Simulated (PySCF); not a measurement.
A series of related molecules.

All values: PBE0/pcSseg-1 (PySCF) at GFN2-xTB geometries, gas phase, one conformer each.

Question: Rank by dipole moment, highest first.
A. `[CH3:1][CH2:2][C@@H:3]([CH3:4])[n:5]1[n:6][cH:7][cH:8][n:9]1` with C1–C2–C3–C4 175°, C2–C3–N5–N6 121°
B. `[CH3:1][CH2:2][C@H:3]([CH3:4])[n:5]1[n:6][cH:7][c:8]([SiH3:9])[n:10]1` with C1–C2–C3–C4 -176°, C2–C3–N5–N6 -121°
C. `[CH3:1][CH2:2][C@@H:3]([CH3:4])[n:5]1[n:6][cH:7][c:8]([C:9]#[N:10])[n:11]1` with C1–C2–C3–C4 175°, C2–C3–N5–N6 120°

Answer: C (4.90 D), B (1.00 D), A (0.60 D).

Question: Rank by HOMO–LUMO gap, lowest first.
A. `CC[C@@H](C)n1ncc(C#N)n1`
B. `C#Cc1cnn([C@H](C)CC)n1`
C. `CC[C@@H](C)n1nccn1`
D. `CC[C@H](C)N1N=CC([SiH3])=N1`

Answer: B (6.51 eV), A (6.90 eV), D (7.31 eV), C (7.64 eV).

Question: Rank by the highest IAO charge on any atom, lowest value first.
A. `CC[C@@H](C)n1ncc(C#N)n1`
B. `CC[C@H](C)n1ncc([SiH3])n1`
C. `C#Cc1cnn([C@H](C)CC)n1`
D. `CC[C@@H](C)n1nccn1`

Answer: D (+0.171 e), A (+0.187 e), C (+0.206 e), B (+0.620 e).

All values together:

| SMILES | change | formula | μ (D) | HOMO (eV) | LUMO (eV) | lowest IAO charge (e) | highest IAO charge (e) | lowest Hirshfeld charge (e) | highest Hirshfeld charge (e) |
| --- | --- | --- | --- | --- | --- | --- | --- | --- | --- |
| CC[C@@H](C)n1nccn1 | parent | C6H11N3 | 0.60 | -7.53 | 0.11 | -0.426 (C) | +0.171 (H) | -0.132 (N) | +0.109 (N) |
| CC[C@@H](C)n1ncc(C#N)n1 | H replaced by CN | C7H10N4 | 4.90 | -8.08 | -1.18 | -0.426 (C) | +0.187 (H) | -0.205 (N) | +0.123 (N) |
| C#Cc1cnn([C@H](C)CC)n1 | H replaced by ethynyl | C8H11N3 | 1.04 | -7.10 | -0.59 | -0.426 (C) | +0.206 (H) | -0.125 (N) | +0.114 (N) |
| CC[C@H](C)n1ncc([SiH3])n1 | H replaced by SiH3 | C6H13N3Si | 1.00 | -7.54 | -0.23 | -0.426 (C) | +0.620 (Si) | -0.130 (N) | +0.315 (Si) |

Conformers: `[CH3:1][CH2:2][C@@H:3]([CH3:4])[n:5]1[n:6][cH:7][cH:8][n:9]1` with C1–C2–C3–C4 175°, C2–C3–N5–N6 121°; `[CH3:1][CH2:2][C@@H:3]([CH3:4])[n:5]1[n:6][cH:7][c:8]([C:9]#[N:10])[n:11]1` with C1–C2–C3–C4 175°, C2–C3–N5–N6 120°; `[CH:1]#[C:2][c:3]1[cH:4][n:5][n:6]([C@H:7]([CH3:8])[CH2:9][CH3:10])[n:11]1` with N5–N6–C7–C8 -116°, N6–C7–C9–C10 -64°; `[CH3:1][CH2:2][C@H:3]([CH3:4])[n:5]1[n:6][cH:7][c:8]([SiH3:9])[n:10]1` with C1–C2–C3–C4 -176°, C2–C3–N5–N6 -121°.

Give the shifts from the parent, `CC[C@@H](C)n1nccn1`.

```json
{"SMILES": "CC[C@@H](C)n1ncc(C#N)n1", "change in μ (D)": "+4.30", "change in HOMO (eV)": "-0.55", "change in LUMO (eV)": "-1.29"}
{"SMILES": "C#Cc1cnn([C@H](C)CC)n1", "change in μ (D)": "+0.44", "change in HOMO (eV)": "+0.43", "change in LUMO (eV)": "-0.70"}
{"SMILES": "CC[C@H](C)n1ncc([SiH3])n1", "change in μ (D)": "+0.40", "change in HOMO (eV)": "-0.01", "change in LUMO (eV)": "-0.34"}
```

Time and hardware: 4 timed runs behind this (PBE0/pcSseg-1 NMR shielding; inputs of 20 to 23 atoms) took 58 s to 2.7 min of wall time each, on one thread of Arm Neoverse V1 or Arm Neoverse V2 (where recorded). Some hosts were shared with other jobs.
